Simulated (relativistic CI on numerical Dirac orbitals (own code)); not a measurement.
## Cf⁹⁺: q coefficients and field-shift factors

Method of calculation: Dirac-Coulomb-Breit CI, separate exchange-only KLI orbitals for each configuration, derivatives by finite differences, unscaled Slater integrals, QED left out (own radial code, finite nucleus).

Configurations in the expansion (outside the closed core [Xe] 4f14 5d10 6s2): 5f7.6p2. The list is cut by size and lacks configurations that can hold low levels.

With x = (α/α₀)² − 1 an excitation energy changes as ω = ω₀ + qx; K = 2q/ω₀ is the relative enhancement. Terms are leading LS components, so labels can repeat. The field-shift factor is F = δν/δ⟨r²⟩ for the transition from the lowest level.

Lowest level 5f7.6p2 10P°_7/2.

```
           Level  ω₀ (cm⁻¹)  q (cm⁻¹)  F (GHz/fm²)
 5f7.6p2 4D°_7/2    26733.0    -17500         1.12
 5f7.6p2 6D°_5/2    33616.5     -7093         3.49
 5f7.6p2 6I°_7/2    35167.5     -5734         3.93
 5f7.6p2 6I°_9/2    37068.0     -9127         3.71
 5f7.6p2 6P°_3/2    38421.1     -3294         5.61
5f7.6p2 6I°_17/2    40859.8     -5834         5.52
5f7.6p2 6I°_11/2    41526.0     -3607          5.6
5f7.6p2 6I°_13/2    43364.0     -2151         6.13
 5f7.6p2 6D°_9/2    43512.9     -1341         4.86
5f7.6p2 6I°_15/2    44113.1    -256.4         6.38
 5f7.6p2 6D°_7/2    47506.9     -4199         5.79
 5f7.6p2 6G°_5/2    50151.9     -5508         5.06
 5f7.6p2 6I°_7/2    51078.3     662.6         6.42
 5f7.6p2 6D°_1/2    51966.9      6236         7.96
 5f7.6p2 6D°_5/2    52365.8      2737          7.3
5f7.6p2 6G°_11/2    52615.6     -3667         4.91
 5f7.6p2 6D°_3/2    53031.6      6352         7.76
 5f7.6p2 6G°_9/2    54513.1     -5079         6.16
 5f7.6p2 6G°_3/2    55133.7     -2987         6.16
5f7.6p2 4N°_17/2    56507.0     -7146         7.85
5f7.6p2 6G°_13/2    58663.8     -1874         5.65
5f7.6p2 4H°_13/2    59218.7     -7840         7.28
5f7.6p2 4G°_11/2    59230.2     -8184         7.04
```

At this charge energies of transitions that change n are usually good to better than 1 %, and those within a shell (Δn = 0) to a few per cent. Terms inside the open d or f shell come out 10 to 20 % too wide with unscaled integrals. Levels and lines within the n = 5 or 6 shells can be off by up to 10 % or somewhat more, and those that change n by about 2 %, since core polarisation is missing.

Question: Which transition from the lowest level has the largest |K|?

Answer: 5f7.6p2 4D°_7/2 at 26733.0 cm⁻¹, K = -1.31.
